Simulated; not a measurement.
Species: Be+. Configuration: [He] 2s1.

Calculated with a radial shooting solver on a logarithmic mesh with Libxc functionals: non-relativistic Kohn-Sham, revPBE, spin-polarised, spherical densities, point nucleus; open shells are filled with parallel spins first.

Energy parts (eV):
total: -390.026
kinetic: 388.650
electron-nucleus: -867.844
Hartree: 158.760
exchange-correlation: -69.592

Orbitals (lengths in bohr, moments of r in powers of bohr; <r^-3> diverges for s and p1/2):
1s up: occ. 1; eigenvalue (eV) -117.9134; <r> 0.4188
1s down: occ. 1; eigenvalue (eV) -117.4602; <r> 0.4191
2s up: occ. 1; eigenvalue (eV) -14.4911; <r> 2.254
2p up: occ. 0; eigenvalue (eV) -10.4056; <r> 2.359; <r^-3> 0.4869

The highest occupied level is 2s up at -14.491 eV. For comparison, the ionisation energy in NIST's Atomic Spectra Database is 18.211 eV (measured). In exact Kohn-Sham theory the highest level is minus the ionisation energy, but local and semilocal functionals leave it too shallow, through self-interaction and a potential that decays too fast; potentials with the right tail come closer. The electron density at the nucleus is 35.52 e/bohr^3. The density falls to 0.001 e/bohr^3 at r = 3.42 bohr. The spin density at the nucleus is 0.9769 e/bohr^3 (1s 0.0386, 2s 0.9383), a Fermi contact field of 51.2 T. Spin moment in Bohr magnetons: 1.

Time and hardware: the run behind this took 0.1 s of wall time on one thread (processor not recorded).
